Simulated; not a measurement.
Values are calculated unless marked as measured or tabulated.
Rn III, configuration [Xe] 4f14 5d10 6s1.75 6p4 6d0.25 (fractional occupations, a model configuration).

Level of theory: scalar-relativistic Kohn-Sham, r2SCAN, spin-polarised, spherical densities, finite nucleus; open shells are filled with parallel spins first (spin-orbit coupling, left out, can overturn this in heavy ions); meta-GGA in the generalised Kohn-Sham scheme; Fermi nuclear charge, rms radius 5.6915 fm (a radial shooting solver on a logarithmic mesh with Libxc functionals).

Energy parts (Ry):
part                        energy
total                  -47097.5435
kinetic                 53971.8592
electron-nucleus      -118002.8906
Hartree                 17772.3079
exchange-correlation     -838.8201

Orbitals (lengths in bohr, moments of r in powers of bohr; r(90%) holds 90 % of the orbital's charge):
| orbital | occ. | eigenvalue (Ry) | <r> | r(90%) |
|---|---|---|---|---|
| 1s up | 1 | -7253.612 | 0.01504 | 0.0277 |
| 1s down | 1 | -7253.605 | 0.01504 | 0.0277 |
| 2s up | 1 | -1324.597 | 0.06324 | 0.0985 |
| 2s down | 1 | -1324.596 | 0.06324 | 0.0985 |
| 2p up | 3 | -1123.593 | 0.05800 | 0.0948 |
| 2p down | 3 | -1123.589 | 0.05800 | 0.0948 |
| 3s up | 1 | -327.0059 | 0.1630 | 0.239 |
| 3s down | 1 | -327.0034 | 0.1630 | 0.239 |
| 3p up | 3 | -269.9405 | 0.1659 | 0.248 |
| 3p down | 3 | -269.9372 | 0.1659 | 0.248 |
| 3d up | 5 | -215.0574 | 0.1506 | 0.233 |
| 3d down | 5 | -215.0539 | 0.1506 | 0.233 |
| 4s up | 1 | -79.72242 | 0.3565 | 0.510 |
| 4s down | 1 | -79.71553 | 0.3565 | 0.510 |
| 4p up | 3 | -60.96326 | 0.3813 | 0.551 |
| 4p down | 3 | -60.95628 | 0.3812 | 0.551 |
| 4d up | 5 | -40.22180 | 0.3986 | 0.591 |
| 4d down | 5 | -40.21375 | 0.3985 | 0.591 |
| 4f up | 7 | -17.65688 | 0.4073 | 0.639 |
| 4f down | 7 | -17.64796 | 0.4072 | 0.638 |
| 5s up | 1 | -16.63394 | 0.7708 | 1.09 |
| 5s down | 1 | -16.61456 | 0.7713 | 1.09 |
| 5p up | 3 | -11.16215 | 0.8712 | 1.25 |
| 5p down | 3 | -11.14829 | 0.8710 | 1.25 |
| 5d up | 5 | -5.03235 | 1.075 | 1.59 |
| 5d down | 5 | -5.00477 | 1.067 | 1.57 |
| 5f up | 0 | -0.46498 | 3.246 | 5.61 |
| 6s up | 1 | -3.15761 | 1.817 | 2.60 |
| 6s down | 0.75 | -2.98023 | 1.801 | 2.58 |
| 6p up | 3 | -1.98013 | 2.219 | 3.19 |
| 6p down | 1 | -1.79335 | 2.239 | 3.24 |
| 6d up | 0.25 | -0.81065 | 3.346 | 4.98 |
| 6d down | 0 | -0.69631 | 3.544 | 5.32 |
| 7s up | 0 | -0.84260 | 4.193 | 5.98 |
| 7s down | 0 | -0.77334 | 4.302 | 6.15 |

The highest occupied level is 6d up at -11.029 eV. The configuration is held as typed, so some empty levels lie below it. The spin density at the nucleus is 134.0 e/bohr^3 (1s -1.3, 2s 1.1, 3s 1.5, 4s 1.4, 5s 6.0, 6s 125.2). Summed over all electrons, <r^2> = 57.77 bohr^2, which gives a Langevin (diamagnetic) susceptibility term of -45.8 x 10^-6 cm^3/mol.

The calculation behind this took 0.31 s (wall time) on one thread (processor not recorded).
